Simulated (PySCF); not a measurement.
**Computed structure and properties of Nd(amd)3**

System: Nd(amd)3 (singlet in the valence; each metal's 4f electrons, 3 of them, lie in its core potential, out of spins and levels); start: displaced along the imaginary mode (D3). Method: PySCF 2.14.0, RKS r2SCAN, Nd lcecp-1-SVP with ECP49, N def2-SVP, C def2-SVP, H def2-SVP; non-relativistic Hamiltonian with scalar-relativistic core potentials where named; density fitting; no spin-orbit coupling.

Input of the relaxation:

```python
mol = gto.M(atom='''
Nd    -0.00000     0.00000     0.00000
N      2.19911    -0.15113     1.13914
N      2.19911     0.15117    -1.13914
C      2.87699     0.00002    -0.00000
H      3.98916     0.00003    -0.00000
H      2.77937    -0.24998     1.97138
H      2.77937     0.25002    -1.97138
N     -0.96867     1.98005     1.13914
N     -1.23047     1.82890    -1.13914
C     -1.43852     2.49154     0.00000
H     -1.99461     3.45470     0.00000
H     -1.17320     2.53200     1.97138
H     -1.60621     2.28199    -1.97138
N     -1.23044    -1.82892     1.13914
N     -0.96864    -1.98006    -1.13914
C     -1.43848    -2.49156    -0.00000
H     -1.99455    -3.45473    -0.00000
H     -1.60617    -2.28202     1.97138
H     -1.17316    -2.53201    -1.97138''',
    basis={'Nd': 'lcecp-1-SVP', 'N': 'def2-SVP', 'C': 'def2-SVP', 'H': 'def2-SVP'},
    ecp={'Nd': 'lcecp-1-SVP'},
    charge=0, spin=0)
mf = dft.RKS(mol, xc='R2SCAN')
mf.grids.atom_grid = (50, 194)  # f atoms: unpruned, at least (60, 302)
mf = mf.density_fit()  # fitting sets: Nd AutoAux, N def2-universal-JKFIT, C def2-universal-JKFIT, H def2-universal-JKFIT
mf.conv_tol = 1e-08; mf.max_cycle = 55
mf.kernel(dm0)  # dm0: converged density of the start geometry
# quasi-Newton relaxation in Cartesian coordinates to a largest gradient under 0.00045 Eh/bohr, steps kept in the point group
```

Run from Python with OMP_NUM_THREADS=4; the lines above give its settings. Where DIIS fails, smearing, a level shift and second-order steps follow.
It took 110 s on 4 threads of Arm Neoverse V2, with other jobs on the host, from the converged density of the start.

Course of the relaxation:

```csv
step,energy above end (eV),largest force component within the symmetry (eV/Å)
0,0.0204,0.365
1,0.0014,0.138
2,0.0001,0.014
3,0.0000,0.006
```

Relaxed geometry (D3):

```xyz
19

Nd    0.0000    0.0000    0.0000
N     2.1995   -0.1519    1.1292
N     2.1995    0.1520   -1.1292
C     2.8772    0.0000    0.0000
H     3.9894    0.0000    0.0000
H     2.7809   -0.2536    1.9544
H     2.7809    0.2536   -1.9544
N    -0.9682    1.9807    1.1292
N    -1.2313    1.8288   -1.1292
C    -1.4386    2.4917    0.0000
H    -1.9948    3.4550    0.0000
H    -1.1709    2.5351    1.9544
H    -1.6101    2.2816   -1.9544
N    -1.2313   -1.8288    1.1292
N    -0.9681   -1.9808   -1.1292
C    -1.4386   -2.4917    0.0000
H    -1.9947   -3.4550    0.0000
H    -1.6101   -2.2816    1.9544
H    -1.1708   -2.5352   -1.9544
```

| contact | Å |
| --- | --- |
| Nd1–N2 (amd) | 2.477 |
| Nd1–N8 (amd) | 2.477 |
| Nd1–N14 (amd) | 2.477 |

On the finer grid (75, 302):

```yaml
HOMO: -4.91 eV
LUMO: -0.41 eV
Dipole_about_the_centre_of_mass: 0.00 D
Set_of_Mulliken_populations_of_Nd1_outside_the_core_potential: s 2.30, p 6.33, d 1.24, f 0.06
D3_BJ_dispersion_energy_not_in_the_energies: -0.144 eV
```

```
atom  Mulliken (e)  Löwdin (e)  spin (e)
 Nd1          1.06        0.55      0.00
  N2         -0.41       -0.22      0.00
  N3         -0.41       -0.22      0.00
  C4          0.19        0.10      0.00
  H5          0.02        0.01      0.00
  H6          0.13        0.07      0.00
  H7          0.13        0.07      0.00
  N8         -0.41       -0.22      0.00
  N9         -0.41       -0.22      0.00
 C10          0.19        0.10      0.00
 H11          0.02        0.01      0.00
 H12          0.13        0.07      0.00
 H13          0.13        0.07      0.00
 N14         -0.41       -0.22      0.00
 N15         -0.41       -0.22      0.00
 C16          0.19        0.10      0.00
 H17          0.02        0.01      0.00
 H18          0.13        0.07      0.00
 H19          0.13        0.07      0.00
```

The 4f levels lie in the core potential and are missing. Their spin isn't counted.

No frequency check is given for this geometry.

Taking off one amd (charge -1, singlet; the rest: singlet) in vacuum, both parts rigid, costs 9.01 eV; the small basis without counterpoise inflates it. Most of it is the attraction of opposite charges; other ways to part are cheaper, and one spin state was tried for the rest.

Rigid scan of amd along the line from its metal:

```tsv
distance to the donors' midpoint (Å)	energy (eV)
1.90	0.628
2.00	0.241
2.10	0.049
2.20	0.000
2.30	0.056
2.40	0.190
2.60	0.598
2.90	1.360
```

One start shape was tried, so this needn't be the lowest isomer.

An lcecp potential fixes the number of 4f electrons, so in runs with it no electron can move into or out of that shell.
